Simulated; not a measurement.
All-electron atom: the francium ion Fr75+ in [Ne] 3s2 (the NIST ground configuration).

Calculated with a radial shooting solver on a logarithmic mesh with Libxc functionals: scalar-relativistic Kohn-Sham, BLYP, spin-polarised, spherical densities, finite nucleus; Fermi nuclear charge, rms radius 5.6951 fm.

Energy parts (hartree):
total: -16681.3571
kinetic: 20097.6544
electron-nucleus: -37757.6885
Hartree: 1159.0815
exchange-correlation: -180.4045

Orbitals (lengths in bohr, moments of r in powers of bohr; r(90%) holds 90 % of the orbital's charge):
orbital  occ.  eigenvalue (hartree)      <r^2>  r(90%)      <r>
1s          2             -3987.587  0.0003052  0.0272  0.01479
2s          2             -932.0763   0.004479  0.0955  0.06146
2p          6             -828.5449   0.003862  0.0916  0.05625
3s          2             -381.8859    0.02510   0.216   0.1483

The highest occupied level is 3s at -10391.6 eV. The density falls to 0.001 e/bohr^3 at r = 0.44 bohr. For comparison, the ionisation energy in NIST's Atomic Spectra Database is 10420 eV (theoretical). In exact Kohn-Sham theory the highest level is minus the ionisation energy, but local and semilocal functionals leave it too shallow, through self-interaction and a potential that decays too fast; potentials with the right tail come closer. Summed over all electrons, <r^2> = 0.08295 bohr^2, which gives a Langevin (diamagnetic) susceptibility term of -0.0657 x 10^-6 cm^3/mol. The electron density at the nucleus is 4.462e+06 e/bohr^3 (large components only).

Beside tabulated values, note that scalar-relativistic runs lack spin-orbit coupling.

The run behind this needed 0.1 s of wall time on one thread (processor not recorded).
